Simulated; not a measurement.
## Nudged elastic band run: BCl2H4OP

Input:

```yaml
crystal:
  periodic: [false, false, false]
  atoms:
    - { symbol: B, position_ang: [0.059406, -0.73873, -0.172133] }
    - { symbol: Cl, position_ang: [0.474606, -1.423896, 1.425052] }
    - { symbol: O, position_ang: [0.997411, -0.510813, -1.118037] }
    - { symbol: H, position_ang: [1.902441, -0.715003, -0.812391] }
    - { symbol: Cl, position_ang: [-1.634665, -0.38233, -0.564049] }
    - { symbol: P, position_ang: [-0.25938, 2.381088, 1.267275] }
    - { symbol: H, position_ang: [-1.223534, 3.082626, 0.460207] }
    - { symbol: H, position_ang: [-0.027234, 3.521867, 2.119393] }
    - { symbol: H, position_ang: [-1.267951, 1.837791, 2.138083] }
basis:
  gaussian: { orbitals: def2-SVP }
hamiltonian:
  xc: blyp
  dispersion: d4
neb:
  order_check: false
  images: 7
  f_tol: 0.03
  max_iterations: 60
  final_atoms:
    - { symbol: B, position_ang: [-0.04591462, 0.67791412, -0.41942932] }
    - { symbol: Cl, position_ang: [-0.34657193, -0.60702013, 2.79630927] }
    - { symbol: O, position_ang: [1.22658151, 0.21677531, -0.43311194] }
    - { symbol: H, position_ang: [1.31686469, -0.67237791, -0.83152347] }
    - { symbol: Cl, position_ang: [-1.38055287, -0.25186536, -1.17132701] }
    - { symbol: P, position_ang: [-0.38450803, 2.48018537, 0.22959931] }
    - { symbol: H, position_ang: [-1.56211734, 2.17945299, 0.99212364] }
    - { symbol: H, position_ang: [0.52249859, 2.4574495, 1.34448697] }
    - { symbol: H, position_ang: [-0.32518, 0.57208611, 2.23627254] }
  initial_path:
    images:
      - { positions_ang: [[0.059406, -0.73873, -0.172133], [0.474606, -1.423896, 1.425052], [0.997411, -0.510813, -1.118037], [1.902441, -0.715003, -0.812391], [-1.634665, -0.38233, -0.564049], [-0.25938, 2.381088, 1.267275], [-1.223534, 3.082626, 0.460207], [-0.027234, 3.521867, 2.119393], [-1.267951, 1.837791, 2.138083]] }
      - { positions_ang: [[0.04191195, -0.55472712, -0.12860544], [0.36724931, -1.0653481, 1.62159791], [1.04614558, -0.38379696, -1.02193132], [1.79970515, -0.77488407, -0.83192037], [-1.63707569, -0.29015535, -0.64479779], [-0.26369095, 2.30566716, 1.12384619], [-1.3189, 2.93756172, 0.45105225], [-0.02865299, 3.17879282, 2.11221161], [-0.98559236, 1.6994899, 2.06194696]] }
      - { positions_ang: [[0.0244179, -0.37072424, -0.08507788], [0.25989262, -0.70680021, 1.81814381], [1.09488016, -0.25678093, -0.92582563], [1.69696931, -0.83476514, -0.85144973], [-1.63948639, -0.19798069, -0.72554659], [-0.26800191, 2.23024632, 0.98041737], [-1.41426601, 2.79249745, 0.44189749], [-0.03007198, 2.83571865, 2.10503023], [-0.70323372, 1.5611888, 1.98581092]] }
      - { positions_ang: [[0.00692385, -0.18672136, -0.04155032], [0.15253593, -0.34825231, 2.01468972], [1.14361474, -0.12976489, -0.82971995], [1.59423346, -0.89464621, -0.8709791], [-1.64189708, -0.10580604, -0.80629538], [-0.27231286, 2.15482548, 0.83698856], [-1.50963201, 2.64743317, 0.43274274], [-0.03149097, 2.49264447, 2.09784884], [-0.42087507, 1.4228877, 1.90967489]] }
      - { positions_ang: [[-0.01057019, -0.00271848, 0.00197724], [0.04517924, 0.01029559, 2.21123563], [1.19234932, -0.00274886, -0.73361426], [1.49149762, -0.95452728, -0.89050847], [-1.64430777, -0.01363139, -0.88704418], [-0.27662381, 2.07940464, 0.69355974], [-1.60499802, 2.50236889, 0.42358798], [-0.03290995, 2.1495703, 2.09066746], [-0.13851643, 1.2845866, 1.83353885]] }
      - { positions_ang: [[-0.0194063, 0.16743967, -0.1033744], [-0.05275855, -0.14403334, 2.35750404], [1.20090737, 0.05213218, -0.65848868], [1.44783938, -0.88398994, -0.87576222], [-1.57836904, -0.07318988, -0.95811489], [-0.30359487, 2.17959982, 0.57756963], [-1.59427785, 2.42163992, 0.5657219], [0.10594218, 2.2265401, 1.90412234], [-0.18518232, 1.10646148, 1.93422227]] }
      - { positions_ang: [[-0.02824241, 0.33759782, -0.20872604], [-0.15069634, -0.29836227, 2.50377245], [1.20946541, 0.10701323, -0.5833631], [1.40418115, -0.8134526, -0.86101597], [-1.51243032, -0.13274838, -1.02918559], [-0.33056592, 2.279795, 0.46157953], [-1.58355768, 2.34091094, 0.70785581], [0.24479432, 2.3035099, 1.71757721], [-0.23184821, 0.92833636, 2.0349057]] }
      - { positions_ang: [[-0.03707852, 0.50775597, -0.31407768], [-0.24863414, -0.4526912, 2.65004086], [1.21802346, 0.16189427, -0.50823752], [1.36052292, -0.74291525, -0.84626972], [-1.44649159, -0.19230687, -1.1002563], [-0.35753698, 2.37999019, 0.34558942], [-1.57283751, 2.26018196, 0.84998973], [0.38364646, 2.3804797, 1.53103209], [-0.27851411, 0.75021123, 2.13558912]] }
      - { positions_ang: [[-0.04591462, 0.67791412, -0.41942932], [-0.34657193, -0.60702013, 2.79630927], [1.22658151, 0.21677531, -0.43311194], [1.31686469, -0.67237791, -0.83152347], [-1.38055287, -0.25186536, -1.17132701], [-0.38450803, 2.48018537, 0.22959931], [-1.56211734, 2.17945299, 0.99212364], [0.52249859, 2.4574495, 1.34448697], [-0.32518, 0.57208611, 2.23627254]] }
```

Command:

```bash
$ dft run input.yaml --threads 2 --pin off --max-ram 3072MiB --backend cpu --events-out ev --progress --plain --runs-dir out
```

Output, in part (warnings, iteration lines, the closing report on the highest movable image, with atoms numbered from 0):

```
NEB end point (image 0): max|allowed force component| = 2.245e-2 eV/Å (the criterion of neb.relax_end_points is 1.000e-2)
NEB end point (image 8): max|allowed force component| = 2.176e-2 eV/Å (the criterion of neb.relax_end_points is 1.000e-2)
NEB iter   1: max|band force component| = 9.177e0 eV/Å  barrier→ = 6.5952 eV  barrier← = 5.8430 eV  Δτ_max = 0.2000 Å  (250 SCF iters)
NEB iter   2: max|band force component| = 4.811e0 eV/Å  barrier→ = 4.1901 eV  barrier← = 3.4378 eV  Δτ_max = 0.2000 Å  (223 SCF iters)
NEB iter   3: max|band force component| = 2.497e0 eV/Å  barrier→ = 3.1092 eV  barrier← = 2.3569 eV  Δτ_max = 0.2000 Å  (219 SCF iters)
NEB iter   4: max|band force component| = 1.484e0 eV/Å  barrier→ = 2.5013 eV  barrier← = 1.7490 eV  Δτ_max = 0.1994 Å  (220 SCF iters)
NEB iter   5: max|band force component| = 1.036e0 eV/Å  barrier→ = 2.0252 eV  barrier← = 1.2730 eV  Δτ_max = 0.1802 Å  (207 SCF iters)
NEB iter   6: max|band force component| = 9.126e-1 eV/Å  barrier→ = 2.1310 eV  barrier← = 1.3788 eV  Δτ_max = 0.1980 Å  (206 SCF iters)
NEB iter   7: max|band force component| = 8.999e-1 eV/Å  barrier→ = 2.1707 eV  barrier← = 1.4185 eV  Δτ_max = 0.2000 Å  (207 SCF iters)
NEB iter   8: max|band force component| = 1.106e0 eV/Å  barrier→ = 2.1271 eV  barrier← = 1.3749 eV  Δτ_max = 0.1017 Å  (211 SCF iters)
NEB iter   9: max|band force component| = 8.215e-1 eV/Å  barrier→ = 2.0296 eV  barrier← = 1.2774 eV  Δτ_max = 0.1010 Å  (196 SCF iters)
NEB iter  10: max|band force component| = 5.903e-1 eV/Å  barrier→ = 1.9106 eV  barrier← = 1.1583 eV  Δτ_max = 0.1008 Å  (198 SCF iters)
NEB iter  11: max|band force component| = 6.370e-1 eV/Å  barrier→ = 1.7972 eV  barrier← = 1.0449 eV  Δτ_max = 0.0501 Å  (192 SCF iters)
NEB iter  12: max|band force component| = 5.243e-1 eV/Å  barrier→ = 1.6878 eV  barrier← = 0.9355 eV  Δτ_max = 0.0500 Å  (193 SCF iters)
NEB iter  13: max|band force component| = 7.555e-1 eV/Å  barrier→ = 1.5717 eV  barrier← = 0.8195 eV  CI = image 5  Δτ_max = 0.0503 Å  (188 SCF iters)
NEB iter  14: max|band force component| = 8.299e-1 eV/Å  barrier→ = 1.6606 eV  barrier← = 0.9084 eV  CI = image 5  Δτ_max = 0.0507 Å  (189 SCF iters)
NEB iter  15: max|band force component| = 6.819e-1 eV/Å  barrier→ = 1.7818 eV  barrier← = 1.0296 eV  CI = image 5  Δτ_max = 0.0504 Å  (186 SCF iters)
NEB iter  16: max|band force component| = 4.069e-1 eV/Å  barrier→ = 1.8671 eV  barrier← = 1.1148 eV  CI = image 5  Δτ_max = 0.0503 Å  (189 SCF iters)
NEB iter  17: max|band force component| = 2.933e-1 eV/Å  barrier→ = 1.9094 eV  barrier← = 1.1571 eV  CI = image 5  Δτ_max = 0.0502 Å  (187 SCF iters)
NEB iter  18: max|band force component| = 2.833e-1 eV/Å  barrier→ = 1.9091 eV  barrier← = 1.1569 eV  CI = image 5  Δτ_max = 0.0250 Å  (186 SCF iters)
NEB iter  19: max|band force component| = 2.524e-1 eV/Å  barrier→ = 1.9041 eV  barrier← = 1.1519 eV  CI = image 5  Δτ_max = 0.0250 Å  (191 SCF iters)
NEB iter  20: max|band force component| = 2.417e-1 eV/Å  barrier→ = 1.9008 eV  barrier← = 1.1485 eV  CI = image 5  Δτ_max = 0.0499 Å  (189 SCF iters)
NEB iter  21: max|band force component| = 2.297e-1 eV/Å  barrier→ = 1.8962 eV  barrier← = 1.1439 eV  CI = image 5  Δτ_max = 0.0994 Å  (188 SCF iters)
NEB iter  22: max|band force component| = 1.806e-1 eV/Å  barrier→ = 1.8940 eV  barrier← = 1.1418 eV  CI = image 5  Δτ_max = 0.1516 Å  (188 SCF iters)
NEB iter  23: max|band force component| = 1.839e-1 eV/Å  barrier→ = 1.8935 eV  barrier← = 1.1412 eV  CI = image 5  Δτ_max = 0.0490 Å  (187 SCF iters)
NEB iter  24: max|band force component| = 1.145e-1 eV/Å  barrier→ = 1.8931 eV  barrier← = 1.1409 eV  CI = image 5  Δτ_max = 0.0610 Å  (185 SCF iters)
NEB iter  25: max|band force component| = 7.598e-2 eV/Å  barrier→ = 1.8928 eV  barrier← = 1.1406 eV  CI = image 5  Δτ_max = 0.0230 Å  (183 SCF iters)
NEB iter  26: max|band force component| = 5.252e-2 eV/Å  barrier→ = 1.8927 eV  barrier← = 1.1404 eV  CI = image 5  Δτ_max = 0.0185 Å  (188 SCF iters)
NEB iter  27: max|band force component| = 5.665e-2 eV/Å  barrier→ = 1.8926 eV  barrier← = 1.1403 eV  CI = image 5  Δτ_max = 0.0092 Å  (184 SCF iters)
NEB iter  28: max|band force component| = 6.611e-2 eV/Å  barrier→ = 1.8925 eV  barrier← = 1.1403 eV  CI = image 5  Δτ_max = 0.0046 Å  (187 SCF iters)
NEB iter  29: max|band force component| = 1.639e-2 eV/Å  barrier→ = 1.8925 eV  barrier← = 1.1403 eV  CI = image 5  Δτ_max = 0.0000 Å  (374 SCF iters)
Total energy: -37110.43229496 eV, -1363.7832324852 hartree
Atom 0 at    -0.209261     0.194160    -0.060948 Å, force     0.009303    -0.003241    -0.013082 eV/Å
Atom 1 at    -0.272535    -0.706738     2.010979 Å, force    -0.001022     0.000560     0.003712 eV/Å
Atom 2 at     0.985587    -0.170579    -0.610870 Å, force    -0.004593     0.002490     0.005843 eV/Å
Atom 3 at     1.751674    -0.122624    -0.010805 Å, force     0.000222    -0.000570    -0.002355 eV/Å
Atom 4 at    -1.729364    -0.217891    -0.909249 Å, force     0.001868     0.003933     0.002498 eV/Å
Atom 5 at    -0.335777     2.293021     0.371785 Å, force    -0.007120    -0.001022     0.000301 eV/Å
Atom 6 at    -1.477123     2.433026     1.230618 Å, force    -0.000300     0.003301    -0.001048 eV/Å
Atom 7 at     0.635722     2.555307     1.402552 Å, force     0.000374    -0.004826    -0.001525 eV/Å
Atom 8 at    -0.327823     0.794918     1.319338 Å, force     0.001268    -0.000624     0.005656 eV/Å
Dipole moment:     0.317006     0.479951     0.207215 e Å
```

The forces met the threshold. The profile has 2 maxima (images 5, 7) with wells between them (image 6): this band takes more than one step, which may be the mechanism or a detour left from its start path. Neighbouring images differ by up to 1.4 eV, so the band resolves the path poorly. A vibrational analysis at the climbing image gives one clearly imaginary mode, 719i cm⁻¹: a first-order saddle point. The orbitals stay closed-shell, which can raise the energy where a bond breaks towards radicals; this wasn't checked here.

Final band (atoms are numbered from 1 in the order of the input):

| image | path coordinate (Å) | energy (eV) | B1–Cl2 (Å) | P6–H9 (Å) | B1–P6 (Å) |
| --- | --- | --- | --- | --- | --- |
| 0 | 0.00 | 0.00 | 1.79 | 1.44 | 3.45 |
| 1 | 0.96 | 0.01 | 1.79 | 1.44 | 3.54 |
| 2 | 1.91 | 0.03 | 1.79 | 1.44 | 3.62 |
| 3 | 2.87 | 0.08 | 1.79 | 1.44 | 3.46 |
| 4 | 3.82 | 0.54 | 1.83 | 1.44 | 2.88 |
| 5 | 4.78 | 1.89 | 2.26 | 1.77 | 2.15 |
| 6 | 5.75 | 0.95 | 3.08 | 2.45 | 1.97 |
| 7 | 6.72 | 1.08 | 3.16 | 2.65 | 1.95 |
| 8 | 7.69 | 0.75 | 3.48 | 2.77 | 1.95 |

Time of the run: 4.9 min on 2 threads of Arm Neoverse V2, on a shared host, peak memory 0.14 GiB.
